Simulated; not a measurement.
Gas-phase electronic energies from the program, PBE0-D4/def2-TZVP geometries. CBS: MP2 limit from def2 TZ/QZ plus the TZ coupled-cluster correction, frozen cores. This one scheme is used for every species. DFT in def2-TZVPP. For Ge outer-core shells are correlated without core-valence functions, which leaves a few kJ/mol of doubt a bond. Scalar relativity is left out up to krypton. One conformer a species, not always the lowest.

`[SiH3][GeH2][SiH3]` + `C#CO` → `C#C[O][GeH2][SiH3]` + SiH₄  (cleavage of the Ge–Si bond)

```json
{"level": "r2SCAN-D4", "ΔE (kJ/mol)": "-15.4"}
{"level": "PBE0-D4", "ΔE (kJ/mol)": "-5.9"}
{"level": "r2SCANh-D4", "ΔE (kJ/mol)": "-14.1"}
{"level": "CAM-B3LYP-D4", "ΔE (kJ/mol)": "-24.6"}
```

(1) What does CCSD(T)/CBS give? (An estimate is asked.)

Largest T1 diagnostic among the species: 0.013.

Results:

(1) Computed: -15.5 kJ/mol. The listed levels differ from it by 0.1, 9.6, 1.4, -9.1 kJ/mol.

From BLYP to BHLYP (50 % exact exchange), in def2-TZVPP and without D4, ΔE moves by −3.8 kJ/mol. The D4 term adds −3.2 kJ/mol with B3LYP and −1.8 kJ/mol with PBE0; it sums over pairs of atoms, weighted by their polarisabilities, and B3LYP, whose exchange is more repulsive, gets the larger term. At CCSD(T), def2-SVP lies −5.1 kJ/mol from the extrapolated value and def2-TZVPP −4.6 kJ/mol.

B3LYP here is the variant with VWN-RPA as its local correlation; programs differ in this.

CCSD(T)/CBS has its own doubt, a few kJ/mol and more with outer-core shells, so smaller differences from it don't rank the levels.

Wall-clock times of runs on species here (5 to 11 atoms): PBE0-D4/def2-TZVPP single point (4 runs), 0.45 to 4.6 s each; B3LYP-D4/def2-TZVPP single point (4 runs), 0.65 to 7.5 s each; r2SCANh-D4/def2-TZVPP single point (4 runs), 1 to 9 s each; PBE0-D4/def2-TZVP vibrational analysis (4 runs), 9 s to 4 min each. They ran on 2 to 4 threads of Arm Neoverse V1 or Arm Neoverse V2 (where recorded). Some hosts were shared, and the program was a development build.
